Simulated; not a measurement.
Relaxation of C₄H₁₆Si₆, a cluster cut from zinc blende SiC (hydrogen-capped) with RKS PBE-D4/def2-SVP.

```sh
$ dft run in.yaml --threads 4 --pin off --events-out ev --progress --plain --max-ram 6963MiB
```

```yaml
crystal:
  periodic: [false, false, false]
  atoms:
    - {symbol: Si, position_ang: [0.005120, -2.209580, 0.004930]}
    - {symbol: Si, position_ang: [-0.002710, -0.006420, -2.213050]}
    - {symbol: Si, position_ang: [-2.212710, -0.004480, 0.000230]}
    - {symbol: Si, position_ang: [0.001320, 0.004850, 2.212990]}
    - {symbol: Si, position_ang: [-0.004060, 2.210040, -0.001910]}
    - {symbol: Si, position_ang: [2.210410, 0.006090, -0.002980]}
    - {symbol: C, position_ang: [-1.079870, -1.085130, -1.077470]}
    - {symbol: C, position_ang: [1.083150, -1.073560, 1.082170]}
    - {symbol: C, position_ang: [1.075310, 1.080580, -1.086010]}
    - {symbol: C, position_ang: [-1.083800, 1.078960, 1.079920]}
    - {symbol: H, position_ang: [0.848230, -3.082770, -0.834680]}
    - {symbol: H, position_ang: [-0.827020, -3.090940, 0.845740]}
    - {symbol: H, position_ang: [0.835550, -0.848830, -3.087710]}
    - {symbol: H, position_ang: [-0.840200, 0.827000, -3.095340]}
    - {symbol: H, position_ang: [-3.090790, -0.843820, 0.837980]}
    - {symbol: H, position_ang: [-3.090860, 0.833470, -0.838790]}
    - {symbol: H, position_ang: [-0.832450, -0.834100, 3.094880]}
    - {symbol: H, position_ang: [0.836900, 0.849960, 3.087110]}
    - {symbol: H, position_ang: [-0.841330, 3.092240, -0.836100]}
    - {symbol: H, position_ang: [0.839250, 3.081420, 0.838910]}
    - {symbol: H, position_ang: [3.088690, -0.831840, -0.841270]}
    - {symbol: H, position_ang: [3.088470, 0.848480, 0.831420]}
    - {symbol: H, position_ang: [-1.708780, -1.719070, -1.702830]}
    - {symbol: H, position_ang: [1.714920, -1.700850, 1.711210]}
    - {symbol: H, position_ang: [1.702370, 1.710540, -1.717850]}
    - {symbol: H, position_ang: [-1.715120, 1.707760, 1.708510]}
basis:
  gaussian: {orbitals: def2-SVP}
hamiltonian: {xc: pbe, dispersion: d4}
scf: {lower_state_search: "off"}
output: {orbitals: {seedname: orbitals}}
relax: {f_tol: 0.03, max_steps: 70}
```

Hardware: 4 threads of Arm Neoverse V1 on a shared host. Wall time 18 s.

Positions (Å) and forces (eV/Å) at steps 1, 2, 3 of 3:

```xyz
26
step=1 energy=-51629.2541 eV
Si    0.005   -2.210    0.005    0.012    0.726   -0.014
Si   -0.003   -0.006   -2.213    0.012   -0.008    0.737
Si   -2.213   -0.004    0.000    0.730    0.003    0.009
Si    0.001    0.005    2.213   -0.009    0.006   -0.738
Si   -0.004    2.210   -0.002    0.009   -0.737    0.006
Si    2.210    0.006   -0.003   -0.733    0.004   -0.006
C    -1.080   -1.085   -1.077    0.315    0.329    0.326
C     1.083   -1.074    1.082   -0.322    0.322   -0.326
C     1.075    1.081   -1.086   -0.321   -0.326    0.333
C    -1.084    1.079    1.080    0.323   -0.325   -0.324
H     0.848   -3.083   -0.835    0.360   -0.312   -0.359
H    -0.827   -3.091    0.846   -0.369   -0.316    0.366
H     0.836   -0.849   -3.088    0.370   -0.362   -0.309
H    -0.840    0.827   -3.095   -0.380    0.372   -0.321
H    -3.091   -0.844    0.838   -0.311   -0.363    0.366
H    -3.091    0.833   -0.839   -0.312    0.362   -0.368
H    -0.832   -0.834    3.095   -0.365   -0.368    0.313
H     0.837    0.850    3.087    0.368    0.367    0.313
H    -0.841    3.092   -0.836   -0.372    0.320   -0.369
H     0.839    3.081    0.839    0.363    0.315    0.361
H     3.089   -0.832   -0.841    0.315   -0.372   -0.365
H     3.088    0.848    0.831    0.311    0.369    0.365
H    -1.709   -1.719   -1.703   -0.453   -0.458   -0.458
H     1.715   -1.701    1.711    0.461   -0.456    0.458
H     1.702    1.711   -1.718    0.447    0.451   -0.447
H    -1.715    1.708    1.709   -0.449    0.455    0.448
26
step=2 energy=-51629.4036 eV
Si    0.006   -2.204    0.004    0.000    0.129    0.000
Si   -0.003   -0.006   -2.205    0.002    0.000    0.135
Si   -2.206   -0.005    0.001    0.134    0.002    0.001
Si    0.002    0.005    2.205   -0.005    0.001   -0.132
Si   -0.004    2.205   -0.002    0.004   -0.142    0.002
Si    2.205    0.005   -0.003   -0.137    0.004    0.000
C    -1.088   -1.093   -1.085    0.171    0.169    0.169
C     1.092   -1.082    1.090   -0.168    0.167   -0.173
C     1.083    1.088   -1.092   -0.166   -0.167    0.172
C    -1.091    1.088    1.087    0.172   -0.168   -0.168
H     0.868   -3.079   -0.855    0.089   -0.104   -0.090
H    -0.849   -3.085    0.865   -0.092   -0.105    0.092
H     0.858   -0.867   -3.080    0.091   -0.088   -0.104
H    -0.863    0.848   -3.086   -0.094    0.093   -0.107
H    -3.084   -0.864    0.861   -0.103   -0.089    0.092
H    -3.085    0.853   -0.860   -0.105    0.089   -0.091
H    -0.853   -0.855    3.086   -0.091   -0.091    0.105
H     0.859    0.870    3.080    0.092    0.090    0.105
H    -0.863    3.086   -0.858   -0.093    0.104   -0.094
H     0.858    3.079    0.857    0.089    0.106    0.090
H     3.083   -0.855   -0.861    0.105   -0.090   -0.092
H     3.082    0.869    0.853    0.105    0.091    0.090
H    -1.726   -1.736   -1.721   -0.109   -0.110   -0.111
H     1.733   -1.719    1.729    0.110   -0.110    0.112
H     1.720    1.728   -1.733    0.109    0.109   -0.110
H    -1.731    1.727    1.725   -0.108    0.108    0.110
26
step=3 energy=-51629.4172 eV
Si    0.005   -2.209    0.004    0.000    0.021    0.000
Si   -0.003   -0.005   -2.209    0.000    0.000    0.020
Si   -2.210   -0.005    0.001    0.019    0.000    0.000
Si    0.002    0.004    2.209   -0.001    0.001   -0.020
Si   -0.004    2.209   -0.003    0.000   -0.022    0.000
Si    2.209    0.005   -0.003   -0.022    0.000   -0.001
C    -1.084   -1.089   -1.081   -0.013   -0.015   -0.015
C     1.088   -1.079    1.086    0.015   -0.016    0.013
C     1.080    1.085   -1.088    0.015    0.015   -0.012
C    -1.087    1.084    1.083   -0.012    0.016    0.014
H     0.871   -3.093   -0.859   -0.006    0.002    0.005
H    -0.855   -3.096    0.871    0.005    0.003   -0.005
H     0.863   -0.870   -3.092   -0.005    0.005    0.002
H    -0.869    0.854   -3.097    0.005   -0.005    0.003
H    -3.094   -0.868    0.867    0.003    0.005   -0.005
H    -3.096    0.856   -0.865    0.002   -0.005    0.005
H    -0.859   -0.860    3.097    0.005    0.005   -0.003
H     0.864    0.873    3.092   -0.005   -0.005   -0.002
H    -0.869    3.095   -0.866    0.004   -0.003    0.004
H     0.861    3.094    0.860   -0.006   -0.001   -0.006
H     3.095   -0.859   -0.866   -0.002    0.005    0.005
H     3.093    0.874    0.858   -0.002   -0.005   -0.005
H    -1.725   -1.736   -1.722   -0.006   -0.006   -0.006
H     1.733   -1.719    1.729    0.006   -0.006    0.006
H     1.721    1.728   -1.733    0.006    0.006   -0.006
H    -1.730    1.727    1.725   -0.006    0.006    0.006
```
